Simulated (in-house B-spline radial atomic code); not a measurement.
# Binding energies in neutral radon

NIST's tabulated ground configuration is [Xe] 4f14 5d10 6s2 6p6; each binding energy is the energy of the ion with one electron taken from that subshell, relaxed, less that of the parent. Level of theory: Dirac-Hartree-Fock, average of configuration, Fermi nucleus of rms radius 5.6915 fm; calculated with a B-spline radial code for spherical atoms. Energies include first-order Breit, QED and recoil terms.

| subshell | X-ray name | binding energy (eV) | -ε (eV) | relaxation (eV) |
| --- | --- | --- | --- | --- |
| 1s | K | 98397.9 | 99079.5 | 99.8 |
| 2s | L1 | 18061.3 | 18198.9 | 60.1 |
| 2p1/2 | L2 | 17336.5 | 17478.7 | 65.5 |
| 2p3/2 | L3 | 14617.6 | 14724.2 | 60.6 |
| 3s | M1 | 4489.4 | 4539.7 | 34.1 |
| 3p1/2 | M2 | 4164.1 | 4214.9 | 35.5 |
| 3p3/2 | M3 | 3543.2 | 3584.6 | 32.8 |
| 3d3/2 | M4 | 3021 | 3063.1 | 36.3 |
| 4s | N1 | 1104.9 | 1124.2 | 15.5 |
| 4p3/2 | N3 | 803.9 | 819.6 | 14.1 |
| 4d3/2 | N4 | 571.4 | 586.4 | 14.2 |
| 4d5/2 | N5 | 542.1 | 556.2 | 13.8 |
| 4f5/2 | N6 | 236.4 | 250.2 | 14.1 |
| 4f7/2 | N7 | 229.6 | 243.0 | 13.9 |
| 5s | O1 | 222.3 | 228.8 | 5.8 |
| 5p1/2 | O2 | 168.3 | 174.4 | 5.5 |
| 5p3/2 | O3 | 135.8 | 140.8 | 4.9 |
| 5d3/2 | O4 | 55.49 | 59.59 | 4.13 |
| 5d5/2 | O5 | 51.03 | 54.88 | 3.94 |
| 6s | P1 | 28 | 29.16 | 1.07 |
| 6p1/2 | P2 | 13.75 | 14.70 | 0.92 |
| 6p3/2 | P3 | 9.83 | 10.45 | 0.63 |

Relaxation = -ε minus the binding energy without Breit, QED and recoil terms.

Emission lines follow as differences of binding energies, with λ = 12398.42 eV·Å / E:

```csv
line,holes,energy (eV),wavelength (Å)
K-L3,1s → 2p3/2,83780.3,0.14799
K-L2,1s → 2p1/2,81061.4,0.15295
K-M3,1s → 3p3/2,94854.7,0.13071
L2-M4,2p1/2 → 3d3/2,14315.5,0.86608
L1-M3,2s → 3p3/2,14518.1,0.854
L3-M1,2p3/2 → 3s,10128.2,1.2241
L2-N4,2p1/2 → 4d3/2,16765.1,0.73954
M4-N6,3d3/2 → 4f5/2,2784.6,4.4525
```

Q: What screening constant σ does Moseley's law, E = (3/4)·13.6057 eV·(Z - σ)², need for K-L3?

A: σ = -4.61.

Moseley's non-relativistic formula needs a falling, then negative, screening constant for heavy elements, because relativity binds the 1s electron more strongly than the formula allows.

Q: What does it cost to remove both a 3s and a 3d3/2 electron?

A: 7591.8 eV, which is 81.4 eV more than the two single binding energies together.

Q: What does it cost to remove both a 4f7/2 and a 4f5/2 electron?

A: 499.6 eV, which is 33.67 eV more than the two single binding energies together.

Q: What does it cost to remove both a 2p3/2 and a 3p1/2 electron?

A: 18903 eV, which is 121.7 eV more than the two single binding energies together.

Cost: 38 timed runs behind this needed 1.9 to 3.2 s of wall time each (median 2.7 s), on one thread (processor not recorded).
